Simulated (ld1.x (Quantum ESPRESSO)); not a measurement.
# Plane-wave convergence, TM potential for thorium

ld1.x (Quantum ESPRESSO) 7.5 input, shortened:

```
&input
   title='Th', zed=90., rel=1, dft='PZ', iswitch=3,
   config='[Rn] 5f0 6d2 7s2 7p0'
 /
 &inputp
   pseudotype=2, tm=.true., lloc=0,
   nlcc=.false.
 /
4
7P  2  1   0.00   0.00  3.65  3.65  0.0
6D  3  2   2.00   0.00  4.20  4.20  0.0
5F  4  3   0.00   0.00  1.55  1.55  0.0
7S  1  0   2.00   0.00  3.35  3.35  0.0
 &test
   configts(1)='5f0 6d2 7s2 7p0'
 /
```

The pseudo-atom Hamiltonian at the reference potential is diagonalised in spherical Bessel functions j_l(qr) that vanish at 20 bohr, with q² up to the cutoff. All-electron valence levels (Ry): 7p -0.0983, 6d -0.2360, 5f -0.2931, 7s -0.3361.

Task: How do the lowest levels (Ry) of each channel move with the cutoff, and are there ghosts?

Result:

```tsv
cutoff (Ry)	p #1	d #1	d #2	f #1	f #2	s #1	Σ f·Δε (mRy)
8	-0.0978	-0.2341	0.0498	0.0969	0.1998	-0.3357	4.5
10	-0.0980	-0.2359	0.0497	0.0969	0.1998	-0.3359	0.8
12	-0.0981	-0.2360	0.0497	0.0969	0.1997	-0.3359	0.4
15	-0.0982	-0.2360	0.0497	0.0968	0.1995	-0.3361	0.2
400	-0.0982	-0.2360	0.0497	-0.2930	0.0975	-0.3361	0.0
```

Result: no extra level below or beside the all-electron valence levels (p, d, f, s tested); 10 mRy is reached at 8 Ry and 1 mRy at 10 Ry.

The cutoffs count occupied waves only; the empty 5f level needs 80 Ry at the loose tolerance.

Timing: the calculation behind this took 2.9 s of wall time on one thread (processor not recorded).
